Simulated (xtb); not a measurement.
Someone meant to run xtb with GFN2-xTB on HFSi, triplet, at a GFN2-xTB geometry (the spin is typed, not shown lowest), atoms displaced at random by about 0.06 Å a coordinate.

Here is a job for xtb.
```
$ xtb mol.xyz --gfn 2 --chrg 0 --uhf 2 --ohess --iterations 3 --json

# file mol.xyz
3

Si    -0.42277995    -0.31317433     0.37715664
H     -0.92665142    -1.29911513    -0.48031564
F      0.51185024     0.69065130    -0.58321749
```

What the program printed (banner, timings and long lists left out):

```

 iter      E             dE          RMSdq      gap      omega  full diag
   1     -6.9036288 -0.690363E+01  0.411E+00    2.15       0.0  T
   2     -6.9054791 -0.185030E-02  0.279E+00    2.19       1.0  T
   3     -6.9056488 -0.169734E-03  0.641E-01    2.28       1.0  T

   *** convergence criteria cannot be satisfied within 3 iterations ***

         #    Occupation            Energy/Eh            Energy/eV
      -------------------------------------------------------------
         1        2.0000           -0.8040033             -21.8780
         2        2.0000           -0.6170260             -16.7901
         3        2.0000           -0.4841037             -13.1731
         4        2.0000           -0.4811237             -13.0920
         5        2.0000           -0.4746226             -12.9151
         6        1.0000           -0.3273322              -8.9072
         7        1.0000           -0.2516235              -6.8470 (HOMO)
ERROR STOP

Error termination. Backtrace:
         8                         -0.1677399              -4.5644 (LUMO)
         9                         -0.1296553              -3.5281
        10                         -0.0855715              -2.3285
        11                         -0.0294861              -0.8024
        12                         -0.0261439              -0.7114
       ...                                ...                  ...
        14                          0.8710854              23.7034
      -------------------------------------------------------------
                  HL-Gap            0.0838837 Eh            2.2826 eV
             Fermi-level           -0.3053295 Eh           -8.3084 eV

 transition dipole moment (au) for excitation:           6           7
     X       Y       Z
   0.4478  -0.3184   0.1030  total (au/Debye):    0.559   1.421
 dE (eV)             :    2.060
 oscillator strength :  0.22305E-01

########################################################################
[ERROR] Program stopped due to fatal error
-3- Single point calculation terminated
-2- xtb_calculator_singlepoint: Electronic structure method terminated
-1- scf: Self consistent charge iterator did not converge
########################################################################

abnormal termination of xtb
```

Question: Why isn't this the intended calculation, and what should change?

Answer: --iterations 3 is too few SCF cycles. The run doesn't converge: `-1- scf: Self consistent charge iterator did not converge`. Mend: leave the default.
```diff
-$ xtb mol.xyz --gfn 2 --chrg 0 --uhf 2 --ohess --iterations 3 --json
+$ xtb mol.xyz --gfn 2 --chrg 0 --uhf 2 --ohess --json
```
The mended run converges and optimises the geometry, ending at a total energy of -6.88493 Eh. Its electronic part, the quantity in the E column of the SCF table, is -6.90569 Eh.
